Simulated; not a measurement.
The structure below was handed to an optimiser as a first guess. [HO2]− (intended: bonds O1–O2, O2–H3), every atom displaced at random, sigma 0.40 A.

```xyz
3

O      1.2137    -0.4503    -0.1218
O     -0.2575     0.6567    -0.5282
H     -0.9562    -0.2064     0.6501
```
Charge -1, spin multiplicity 1.

Task: What does the optimisation end at, by PBE-D3(BJ)/def2-TZVPD, restricted?

Result: After 8 energy evaluations the energy has fallen by 85.4 kcal/mol and the intended bonds are there. Against the start: Newly counted as bonds: O1–O2 (1.89 → 1.52 Å), O2–H3 (1.62 → 0.97 Å). The end point (Cs): minimum.

Final geometry:
```xyz
3

O      1.0411    -0.3569    -0.1335
O     -0.2639     0.4065    -0.2782
H     -0.7772    -0.0496     0.4117
```

Bonds are judged by distance (1.2 times the sum of covalent radii, 1.32 for bridging hydrogen, 1.5 where pieces are held stiffly; atoms across a flat four-ring of two O, N, S or halogen bridges, and doubly bridged s-block atoms, are not joined).
